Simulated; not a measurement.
Consider the ligand exchange at the Sn–C bond: `C[CH]([SiH3])[SnH3]` + HCl → `[Cl][SnH3]` + `CC[SiH3]`.

Isolated molecules relaxed with PBE0-D4/def2-TZVP; ΔE leaves out vibrations. CCSD(T)/CBS adds triple-zeta CCSD(T) − MP2 to the extrapolated MP2 energy (def2 sets, frozen cores). This one scheme is used for every species. DFT in def2-TZVPP. B3LYP here is the variant with VWN-RPA as its local correlation; programs differ in this. Elements past krypton have def2 core potentials. For Sn outer-core shells are correlated without core-valence functions, which leaves a few kJ/mol of doubt a bond.

| level | ΔE (eV) |
| --- | --- |
| PBE-D4 | -1.10 |
| B3LYP-D4 | -1.17 |
| B2PLYP | -1.20 |
| MP2/def2-QZVPP | -1.02 |

(1) What does CCSD(T)/CBS give? (Estimate.)

Largest T1 diagnostic among the species: 0.012.

Results:

(1) The program gave: -1.06 eV. The listed levels differ from it by -0.04, -0.11, -0.14, 0.04 eV.

The D4 term adds +0.12 eV with B3LYP and +0.07 eV with PBE0; it sums over pairs of atoms, weighted by their polarisabilities, and B3LYP, whose exchange is more repulsive, gets the larger term. From PBE to PBE0 (25 % exact exchange), in def2-TZVPP and without D4, ΔE moves by −0.03 eV. In def2-TZVPP, CCSD(T) changes the Hartree–Fock value by +0.46 eV (the triples alone add +0.05 eV) and MP2 changes it by +0.48 eV.

CCSD(T)/CBS has its own doubt, a few kJ/mol and more with outer-core shells, so smaller differences from it don't rank the levels.

Wall times of runs on species here (2 to 11 atoms): CCSD(T)/def2-QZVPP single point, 0.95 s; PBE0-D4/def2-TZVP vibrational analysis (3 runs), 1.5 s to 1.7 min each. They ran on 2 threads (processor not recorded). The program was a development build.
